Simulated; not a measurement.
Po3+, configuration [Hg] 6p1 (the NIST ground configuration).

All-electron calculation, non-relativistic Kohn-Sham, r2SCAN, spin-polarised, spherical densities, point nucleus; open shells are filled with parallel spins first (spin-orbit coupling, left out, can overturn this in heavy ions); meta-GGA in the generalised Kohn-Sham scheme; relativity is left out, which matters for an element this heavy. Program: a radial shooting solver on a logarithmic mesh with Libxc functionals.

Energy parts (hartree):
part                       energy
total                 -20678.9902
kinetic                20674.4085
electron-nucleus      -49091.4189
Hartree                 8114.7755
exchange-correlation    -376.7553

Orbitals (lengths in bohr, moments of r in powers of bohr; <r^-3> diverges for s and p1/2; r(max) is where P^2 peaks):
orbital  occ.  eigenvalue (hartree)   r(max)  <r^-3>      <r^2>
1s up       1             -3057.373  0.01196       -  0.0004337
1s down     1             -3057.371  0.01196       -  0.0004337
2s up       1             -520.2202  0.06485       -   0.006710
2s down     1             -520.2202  0.06485       -   0.006710
2p up       3             -501.2846  0.05028   21150   0.004943
2p down     3             -501.2839  0.05028   21150   0.004943
3s up       1             -126.6544   0.1763       -    0.04103
3s down     1             -126.6541   0.1763       -    0.04103
3p up       3             -117.6108   0.1656    4690    0.03766
3p down     3             -117.6102   0.1656    4690    0.03766
3d up       5             -100.7567   0.1299   840.7    0.02883
3d down     5             -100.7561   0.1299   840.7    0.02883
4s up       1             -29.96200   0.3896       -     0.1913
4s down     1             -29.96103   0.3897       -     0.1913
4p up       3             -25.91740   0.3878    1146     0.1946
4p down     3             -25.91628   0.3878    1146     0.1946
4d up       5             -18.45152   0.3782   184.6     0.2001
4d down     5             -18.45029   0.3782   184.6     0.2001
4f up       7              -8.32152   0.3314   43.45     0.2094
4f down     7              -8.32014   0.3314   43.46     0.2094
5s up       1              -6.20141   0.8386       -     0.9123
5s down     1              -6.19844   0.8388       -     0.9127
5p up       3              -4.79359   0.8769   223.5      1.038
5p down     3              -4.79096   0.8772   223.3      1.037
5d up       5              -2.45772   0.9891   26.42      1.509
5d down     5              -2.45265   0.9891   26.53      1.496
6s up       1              -1.44758    1.959       -      5.165
6s down     1              -1.39813    1.945       -      5.084
6p up       1              -1.10498    2.190   30.89      6.537
6p down     0              -1.04866    2.181   32.25      6.349
7s up       0              -0.51462    4.365       -      23.05
5f up       0              -0.45103    2.145  0.9087      9.207
5f down     0              -0.38288    1.951   1.267      6.295

The highest occupied level is 6p up at -30.068 eV. The electron density at the nucleus is 4.263e+05 e/bohr^3. Spin moment in Bohr magnetons: 1. Virial ratio -V/T = 2.00022. The spin density at the nucleus is -1.347 e/bohr^3 (1s -0.100, 2s 0.020, 3s 0.047, 4s 0.039, 5s 0.288, 6s -1.642). For comparison, the ionisation energy in NIST's Atomic Spectra Database is 36 eV (theoretical). In exact Kohn-Sham theory the highest level is minus the ionisation energy, but local and semilocal functionals leave it too shallow, through self-interaction and a potential that decays too fast; potentials with the right tail come closer.

Run time: the calculation behind this took 0.23 s (wall time) on one thread (processor not recorded).
